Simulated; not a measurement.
`F[SiH2][SiH](Cl)Cl` + H₂O → `O[SiH2]F` + `Cl[SiH2]Cl` at 700 K and 1 bar (formal hydrolysis of the Si–Si bond).

Calculated with an electronic-structure code (gas phase, PBE0-D4/def2-TZVP geometries, no zero-point term in ΔE). CCSD(T)/CBS is the MP2 limit (def2-TZVPP, def2-QZVPP) plus CCSD(T) − MP2 in def2-TZVPP, frozen cores. This one scheme is used for every species. Each species was taken in one conformer, which may not be the lowest.

```tsv
species	CCSD(T)/CBS energy (Eh)	H − E (kJ/mol)	S (J/(mol·K))
`F[SiH2][SiH](Cl)Cl`	-1599.46845	161.9	490.1
H₂O	-76.37941	80.5	218.4
`O[SiH2]F`	-465.96250	137.3	346.2
`Cl[SiH2]Cl`	-1209.93203	98.0	351.1
```

H − E and S are ideal-gas, rigid-rotor, harmonic terms from PBE0-D4/def2-TZVP, for one conformer and one mirror image of each species. 1 Eh = 2625.50 kJ/mol, R = 8.31446 J/(mol·K).

Q: By hand: ΔE, ΔH, ΔS and ΔG.

A: ΔE = (-465.96250) + (-1209.93203) − (-1599.46845) − (-76.37941) = -0.04667 Eh = -122.5 kJ/mol. Δ(H − E) = 137.3 + 98.0 − 161.9 − 80.5 = -7.1, so ΔH = -129.6 kJ/mol. ΔS = 346.2 + 351.1 − 490.1 − 218.4 = -11.2 J/(mol·K). ΔG = -129.6 − 700 × (-11.2)/1000 = -121.8 kJ/mol.

Q: By hand: the equilibrium constant, and the temperature at which ΔG would vanish if ΔH and ΔS stayed fixed.

A: log₁₀ K = −ΔG/(RT ln 10) = 9.1. ΔG = 0 at ΔH/ΔS = 11571 K, far beyond where these terms or the molecules hold.

The number of gas molecules stays the same, so ΔS is small and ΔH decides. A doubt of 5 kJ/mol in ΔE shifts log₁₀ K by 0.4 here. Other conformers and mirror images would add mixing entropy, several J/(mol·K) or more a flexible species. Modes under 60 cm⁻¹, often nearly free rotors, make the harmonic entropy too high. These are equilibria of isolated gas molecules and say nothing of rates. Largest T1 diagnostic: 0.011 (customary marks: 0.02 for closed shells, 0.045 for open ones).

Wall-clock times of runs on species here (3 to 8 atoms): CCSD(T)/def2-QZVPP single point, 1.4 s on 2 threads; MP2/def2-QZVPP single point (3 runs), 7.5 to 13 s each on 2 to 4 threads; PBE0-D4/def2-TZVP relaxation (4 runs), 0.8 to 28 s each on 2 to 4 threads; PBE0-D4/def2-TZVP vibrational analysis (4 runs), 0.8 to 92 s each on 2 to 4 threads. The processor was Intel Xeon at 2.6 GHz (where recorded). Some hosts were shared, so the times are rough. The program was a development build.
